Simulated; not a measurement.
CH7BO3, closed shell: at the start structure of a reaction step.

Input (in.yaml):

```yaml
crystal:
  periodic: [false, false, false]
  atoms:
    - {symbol: B, position_ang: [-0.730427, 0.556500, 0.177884]}
    - {symbol: O, position_ang: [0.263903, -0.343015, -0.064902]}
    - {symbol: C, position_ang: [-0.001717, -1.730256, -0.008091]}
    - {symbol: O, position_ang: [-1.991831, 0.127849, 0.477113]}
    - {symbol: O, position_ang: [-0.459825, 1.895546, 0.120841]}
    - {symbol: H, position_ang: [2.429322, 1.110131, -0.576236]}
    - {symbol: H, position_ang: [2.805080, 1.751355, -0.664352]}
    - {symbol: H, position_ang: [0.920754, -2.252856, -0.261529]}
    - {symbol: H, position_ang: [-0.320228, -2.030127, 0.993619]}
    - {symbol: H, position_ang: [-0.781947, -2.013233, -0.719202]}
    - {symbol: H, position_ang: [-2.592236, 0.861885, 0.623627]}
    - {symbol: H, position_ang: [0.459253, 2.066220, -0.098773]}
basis:
  gaussian: {orbitals: STO-3G}
hamiltonian: {xc: hf}
```

Launched with

```bash
dft run in.yaml --threads 8 --pin off --events-out ev --progress --plain --max-ram 19148MiB
```

What the program printed:

```
Functional definition: HF
  name "HF"
  cite "Fock, Z. Phys. 61, 126 (1930) doi:10.1007/BF01340294"
  parent pbe
  exchange = exact_x
  correlation = 0
450 factors; integrals over basis functions are off by at most 5.7e-5 eV
mean field evaluation 1: about -7819.7853 eV, gradient 3.0e1 eV
mean field evaluation 2: about -7819.9853 eV, gradient 3.0e1 eV
mean field evaluation 4: about -7822.8467 eV, gradient 1.3e0 eV
mean field evaluation 8: about -7822.8521 eV, gradient 2.2e-4 eV
mean field -7822.85209595 eV, -287.4845120064 hartree, gradient 1.3e-5 eV, S^2 0.000000; 0 other end points of the search recorded, 0 dependent functions left out
reference -7822.85209595 eV, -287.4845120064 hartree; 21, 21 occupied and 11, 11 virtual orbitals, 450 factors
Total energy: -7822.85209595 eV, -287.4845120064 hartree
```

Hardware: 8 CPU threads of an Intel Xeon 6975P-C, shared host. Wall time about 0.1 s.
